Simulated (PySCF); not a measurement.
**Core-level binding energies of (H2Ga-mu-NCS)2**

Compound: (H2Ga-mu-NCS)2, C2H4Ga2N2S2.
Geometry (PBE0-D3(BJ)/def2-SVP, Å), atoms numbered from 1 in this order:
```xyz
12
C2H4Ga2N2S2 angstrom
Ga    -0.9923   -1.0024    0.5988
H     -2.0567   -0.3575    1.5359
H     -0.7642   -2.4798    0.1597
N     -0.8119    0.1821   -1.0591
C     -1.5482    0.3579   -2.0091
S     -2.4922    0.5874   -3.2353
Ga     1.0163    0.9763   -0.5957
H      2.0755    0.3211   -1.5319
H      0.7981    2.4577   -0.1652
N      0.8312   -0.1984    1.0674
C      1.5606   -0.3594    2.0254
S      2.4992   -0.5680    3.2599
```

Method used: PySCF 2.14.0, delta-SCF UKS SCAN, pcX-2 on the ionised atom, pcseg-1 elsewhere, spin-free X2C. Binding energies are ΔSCF values: E(core-ionised, relaxed orbitals) − E(ground state) at a fixed geometry, referred to the vacuum level.

**Question.** List the computed XPS lines with their assignment.

**Answer.** 
```tsv
atom(s)	environment	level	binding energy (eV)	count
C5/C11	carbon bonded to N and S	C 1s	293.36	2
N4/N10	nitrogen bonded to C and 2 Ga	N 1s	405.24	2
S6/S12	sulfur bonded to C	S 1s	2477.53	2
```

**Question.** Which effective nuclear charge Zeff reproduces each element's mean 1s value in the hydrogen-like formula E = 13.606 eV × Zeff²?

**Answer.** C (Z = 6): mean 293.4 eV, Zeff = 4.64, Z − Zeff = 1.36; N (Z = 7): mean 405.2 eV, Zeff = 5.46, Z − Zeff = 1.54; S (Z = 16): mean 2477.5 eV, Zeff = 13.49, Z − Zeff = 2.51. Means run over the listed sites, weighted by atom count.

Atoms equivalent by their bonding share one computed value, that of the first of them. Not every level is listed. No level of gallium is listed. The structure is a single PBE0-D3(BJ)/def2-SVP conformer in the gas phase; no vibrational or solvent corrections.

Time: 41 s wall; peak memory 0.76 GiB. Hardware: Intel Xeon 6975P-C, one thread, shared host with 192 logical CPUs at a one-minute load of 81.
